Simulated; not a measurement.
`O[B-]1(Cl)OC=CC=[O+]1` + `[SiH3][TeH]` → `O=C[Te][SiH3]` + `C=COB(O)Cl`  (substitution at a C–C bond)

Program: an electronic-structure code. Geometries: PBE0-D4/def2-TZVP. ΔE: electronic, gas phase. CBS: MP2 limit from def2 TZ/QZ plus the TZ coupled-cluster correction, frozen cores. DFT in def2-TZVPP. B3LYP here is the variant with VWN-RPA as its local correlation; programs differ in this. def2 core potentials past Kr. For Te outer-core shells are correlated without core-valence functions, which leaves a few kJ/mol of doubt a bond. Each species was taken in one conformer, which may not be the lowest.

```tsv
level	ΔE (kJ/mol)	difference from CCSD(T)/CBS
PBE-D4	52.6	1.3
r2SCAN-D4	63.5	12.2
PBE0-D4	67.5	16.2
B3LYP-D4	51.5	0.2
ωB97X-V	70.2	18.9
ωB97M-V	66.8	15.5
B2PLYP	49.0	-2.3
PBE	46.8	-4.5
r2SCAN	62.0	10.7
PBE0	62.6	11.3
B3LYP	42.3	-9.0
HF/def2-TZVPP	58.0	6.7
MP2/def2-TZVPP	57.3	6.0
SCS-MP2/def2-TZVPP	48.0	-3.3
CCSD/def2-TZVPP	54.4	3.1
CCSD(T)/def2-TZVPP	55.2	3.9
HF/def2-QZVPP	56.0	4.7
MP2/def2-QZVPP	54.4	3.1
SCS-MP2/def2-QZVPP	45.4	-5.9
HF/CBS(def2)	55.7	4.4
MP2/CBS(def2)	53.4	2.1
CCSD/CBS(def2)	50.5	-0.8
CCSD(T)/CBS	51.3	0
```

Largest T1 diagnostic among the species: 0.017.

The D4 term adds +9.3 kJ/mol with B3LYP and +4.9 kJ/mol with PBE0; it sums over pairs of atoms, weighted by their polarisabilities, and B3LYP, whose exchange is more repulsive, gets the larger term. From PBE to PBE0 (25 % exact exchange), in def2-TZVPP and without D4, ΔE moves by +15.8 kJ/mol.

CCSD(T)/CBS has its own doubt, a few kJ/mol and more with outer-core shells, so smaller differences from it don't rank the levels.

Wall times of runs on species here (6 to 12 atoms): PBE-D4/def2-TZVPP single point (4 runs), 1.8 to 2.1 s each; r2SCAN-D4/def2-TZVPP single point (4 runs), 3.5 to 4.2 s each; MP2/def2-QZVPP single point (4 runs), 9 to 20 s each; CCSD(T)/def2-TZVPP single point (4 runs), 27 s to 5.4 min each. They ran on 2 to 8 threads of various AMD EPYC and Arm Neoverse processors (where recorded). Some hosts were shared, so the times are rough. The program was a development build.
